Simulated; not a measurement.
Stepwise reaction of `C[Se][SiH2][Se]C` with hydrogen, as a gas-phase model of exchange steps in deposition or etching. ΔE in kJ/mol.

Program: an electronic-structure code. Geometries: PBE0-D4/def2-TZVP. ΔE: electronic, gas phase. CCSD(T)/CBS adds triple-zeta CCSD(T) − MP2 to the extrapolated MP2 energy (def2 sets, frozen cores). This one scheme is used for every species. DFT in def2-TZVPP. B3LYP here is the variant with VWN-RPA as its local correlation; programs differ in this. For Se outer-core shells are correlated without core-valence functions, which leaves a few kJ/mol of doubt a bond. Scalar relativity is left out up to krypton. Each species was taken in one conformer, which may not be the lowest.

```json
{"step": "1", "reaction": "`C[Se][SiH2][Se]C` + H₂ → `C[Se][SiH3]` + `C[SeH]`", "PBE-D4": "54.7", "B3LYP-D4": "47.4", "ωB97M-V": "45.2", "CCSD(T)/CBS": "51.8"}
{"step": "2", "reaction": "`C[Se][SiH3]` + H₂ → SiH₄ + `C[SeH]`", "PBE-D4": "43.1", "B3LYP-D4": "36.1", "ωB97M-V": "36.2", "CCSD(T)/CBS": "41.2"}
```

(1) By hand: ΔE of the 2 steps together at CCSD(T)/CBS.

## Answers

(1) (51.8) + (41.2) = 93.0 kJ/mol, or 46.5 kJ/mol a step.

In ΔE each step is lower than the one before. All are uphill at CCSD(T)/CBS. PBE-D4 differs from CCSD(T)/CBS by 1.9 to 2.9 kJ/mol a step. Isolated molecules leave out the surface, adducts and barriers. Largest T1 diagnostic: 0.011.

Wall-clock times of runs on species here (2 to 13 atoms): PBE0-D4/def2-TZVPP single point (5 runs), 0.05 to 7 s each on 2 threads, plus one NVIDIA H100 GPU for one of the runs; PBE0-D4/def2-TZVP vibrational analysis (4 runs), 0.15 s to 4 min each on 2 threads. The processor was AMD EPYC 7R13 (where recorded). Some hosts and some GPUs were shared, so the times are rough. The program was a development build.
